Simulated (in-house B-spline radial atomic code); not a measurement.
# How G0W0 and RPA depend on the start: Mt IV (Mt3+)

Configuration [Rn] 5f14 6d5 7s1, highest spin. Computed with an all-electron radial atomic-structure program (B-spline basis): all electrons, scalar-relativistic (spin-free one-electron X2C), finite nucleus, each spin shell either full or empty, empty states to l = 9 with an (l + 1/2)⁻⁴ tail; G0W0 by contour deformation at full frequency.

The configuration is carried over from the isoelectronic series.

Without the two-electron picture change, the correlation of inner shells comes somewhat too large for so heavy an element.

RPA overbinds a lone outer s electron by self-correlation, and G0W0 tends to as well.

```csv
start,mean-field 7s up (eV),G0W0 (eV),QP weight,RPA correlation (Eh)
Hartree-Fock,-39.63,-41.02,0.976,-9.7875
LDA VWN5,-36.08,?,?,?
PBE,-35.85,-41.23,0.956,-10.346
PBE0,-36.95,-41.14,0.963,-10.195
r2SCAN,-36.35,-41.20,0.961,-10.243
HSE06,-36.51,-41.15,0.962,-10.206
B3LYP (VWN-RPA),-36.60,?,?,?
SCAN,-35.88,-41.19,0.959,-10.279
TPSS,-35.76,-41.21,0.957,-10.326
BHandHLYP,-37.72,-41.08,0.968,-10.054
CAM-B3LYP,-38.09,-41.18,0.968,-10.175
LC-wPBE,-39.49,-41.14,0.971,-10.193
wB97X,-38.74,-41.04,0.971,-10.154
PBEsol,-35.92,-41.25,0.956,-10.349
BLYP,-35.53,-41.28,0.956,-10.349
r2SCAN0,-37.36,-41.13,0.966,-10.124
LDA exchange-only,-35.28,-41.43,0.955,-10.351
```

Question: What G0W0 level, weight and RPA correlation energy follow from the B3LYP (VWN-RPA) start?

Answer: G0W0 level -41.20 eV, weight 0.962, RPA correlation -10.227 hartree.

Question: What G0W0 level, weight and RPA correlation energy follow from the LDA VWN5 start?

Answer: G0W0 level -41.28 eV, weight 0.956, RPA correlation -10.352 hartree.

Question: How much of the dependence on the start does G0W0 remove?

Answer: The mean-field levels span 4.35 eV and the G0W0 levels 0.412 eV.

Run times: 16 timed runs behind this needed 20 to 28 s of wall time each (median 24 s), on one thread (processor not recorded).
